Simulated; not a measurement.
Reactions of `O[SiH]1N=C1Cl`.

Gas-phase electronic energies from the program, PBE0-D4/def2-TZVP geometries. CBS: MP2 limit from def2 TZ/QZ plus the TZ coupled-cluster correction, frozen cores. This one scheme is used for every species, atoms too. Functionals use def2-TZVPP. B3LYP here is the variant with VWN-RPA as its local correlation; programs differ in this. No spin–orbit coupling; open shells (•) take unrestricted orbitals. Spin–orbit coupling would lower the free atoms: a little for C, Cl, O, Si. One conformer a species, not always the lowest.

```tsv
reaction	PBE-D4 (eV)	B97M-V (eV)	B3LYP-D4 (eV)
`O[SiH]1N=C1Cl` + H₂ → `ClC1=N[SiH2]1` + H₂O	0.85	0.95	0.92
`O[SiH]1N=C1Cl` + H₂ → `O[SiH]1C=N1` + HCl	-0.31	-0.45	-0.41
`O[SiH]1N=C1Cl` + H₂O → `OC1=N[SiH]1O` + HCl	-0.26	-0.32	-0.27
`O[SiH]1N=C1Cl` + NH₃ → `N[SiH]1N=C1Cl` + H₂O	0.35	0.42	0.37
`O[SiH]1N=C1Cl` + `FCF` → `FC(F)[SiH]1N=C1Cl` + H₂O	1.35	1.57	1.50
`O[SiH]1N=C1Cl` → C• + Cl• + 2 H• + N• + O• + Si•	28.42	27.44	27.13
`O[SiH]1N=C1Cl` → `O=C=N[SiH2]Cl`	-2.37	-2.47	-2.54
```

Problem. Give the CCSD(T)/CBS values in the same order. (Best estimate.)

Solution. The calculation gave: 0.89, -0.51, -0.22, 0.35, 1.52, 27.23, -2.31 eV.

Largest T1 diagnostic: 0.015, for `ClC1=N[SiH2]1`.

Wall times of runs on species here (2 to 9 atoms): PBE-D4/def2-TZVPP single point (12 runs), 0.1 to 3.9 s each; PBE0-D4/def2-TZVP vibrational analysis (12 runs), 0.15 s to 3.6 min each. They ran on 2 to 4 threads of various AMD EPYC, Arm Neoverse and Intel Xeon processors (where recorded). Some hosts were shared, so the times are rough. The program was a development build.
